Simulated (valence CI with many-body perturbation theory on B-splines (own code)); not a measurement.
# Cn63+: one-electron terms

Method: valence CI with perturbative core correlation (CI+MBPT): three valence electrons over a frozen Dirac-Fock core [Kr] 4d10, a basis of 7 s, 7 p, 7 d, 7 f, 4 g, 2 h functions for each j, with the one-electron correlation potential Σ1 (screened to all orders), the two-electron term Σ2, the three-electron term Σ3, Breit, model QED; selected single and double excitations, second order for the rest, scaled by the run's own slope (own B-spline code, finite nucleus).

The last digits are not significant, and no measured levels were compared; by estimate large intervals hold to a few tenths of a per cent, small ones and those within an open d or f shell to about a per cent. The list stops below the first excitations out of the core. Only levels of the ground parity were solved; by the run's estimate the other parity begins above the list, which can be wrong where configurations are misplaced. The start configuration was taken from a lighter ion of the sequence.

These are the spectroscopic orbitals of the CI (the correlating ones are not listed), shaped by the core and the other valence electrons. h is the expectation value of the core's Dirac-Fock operator, without the valence repulsion; Σ1 is computed up to l = 3 at one energy for each symmetry, that of its lowest orbital but kept below the first core excitation, so for empty shells it is not the orbital's own correlation shift; Breit and QED include the response of the core.

```tsv
Orbital	h (hartree)	Σ1 (cm⁻¹)	Breit (cm⁻¹)	QED (cm⁻¹)	⟨r⟩ (bohr)
5s1/2	-130.39	-23973	33812	23183	0.3874
6s1/2	-83.811	-8397	16538	11671	0.6036
7s1/2	-58.51	-4240	9414	6832	0.8638
5p1/2	-126.2	-24320	50975	5174	0.3876
6p1/2	-81.577	-8835	26074	2707	0.6055
7p1/2	-57.174	-4487	14641	1591	0.8700
5p3/2	-112.81	-15913	20938	5264	0.4366
6p3/2	-74.571	-6780	11252	2875	0.6641
7p3/2	-53.029	-3643	7963	1730	0.9394
5d3/2	-106.61	-17901	18992	-720	0.4331
6d3/2	-71.185	-7629	10481	-363	0.6670
7d3/2	-50.981	-4118	6352	-209	0.9487
5d5/2	-104.21	-16362	12816	206	0.4444
6d5/2	-69.885	-7041	6988	143	0.6803
7d5/2	-50.195	-3810	4328	96.3	0.9643
4f5/2	-160.12	-34337	17499	-3358	0.2212
5f5/2	-97.233	-18388	8111	-1182	0.4275
4f7/2	-158.37	-32346	7602	-2078	0.2252
5f7/2	-96.484	-17410	3827	-675	0.4318
5g7/2	-90.398		737	-554	0.3982
5g9/2	-90.137		-958	-334	0.4004
```

Among the shells of the start configuration 4f3, Σ1 is largest in size for 4f5/2, where it is 0.098 % of h.

Lowest root of each symmetry, sizes in configuration state functions:

```json
{"J": "1/2", "Parity": "odd", "Roots": "3", "Reference": "56", "Variational": "2800", "Second order": "2654", "Change by selected CI (cm⁻¹)": "-4932", "Change by second order (cm⁻¹)": "0"}
{"J": "3/2", "Parity": "odd", "Roots": "7", "Reference": "97", "Variational": "5118", "Second order": "4692", "Change by selected CI (cm⁻¹)": "-4498", "Change by second order (cm⁻¹)": "0"}
{"J": "5/2", "Parity": "odd", "Roots": "8", "Reference": "114", "Variational": "6449", "Second order": "5950", "Change by selected CI (cm⁻¹)": "-5456", "Change by second order (cm⁻¹)": "0"}
{"J": "7/2", "Parity": "odd", "Roots": "8", "Reference": "116", "Variational": "6629", "Second order": "9107", "Change by selected CI (cm⁻¹)": "-3638", "Change by second order (cm⁻¹)": "0"}
{"J": "9/2", "Parity": "odd", "Roots": "8", "Reference": "104", "Variational": "6133", "Second order": "991", "Change by selected CI (cm⁻¹)": "-2866", "Change by second order (cm⁻¹)": "0"}
{"J": "11/2", "Parity": "odd", "Roots": "6", "Reference": "82", "Variational": "5031", "Second order": "763", "Change by selected CI (cm⁻¹)": "-2400", "Change by second order (cm⁻¹)": "0"}
{"J": "13/2", "Parity": "odd", "Roots": "4", "Reference": "51", "Variational": "3835", "Second order": "1260", "Change by selected CI (cm⁻¹)": "-3032", "Change by second order (cm⁻¹)": "0"}
{"J": "15/2", "Parity": "odd", "Roots": "3", "Reference": "27", "Variational": "2268", "Second order": "275", "Change by selected CI (cm⁻¹)": "-3169", "Change by second order (cm⁻¹)": "0"}
{"J": "17/2", "Parity": "odd", "Roots": "1", "Reference": "8", "Variational": "1211", "Second order": "293", "Change by selected CI (cm⁻¹)": "-3336", "Change by second order (cm⁻¹)": "0"}
```

Cost: the calculation behind this took 37 s of wall time on one thread of Intel Xeon at 2.3 GHz. The host was shared with other jobs.
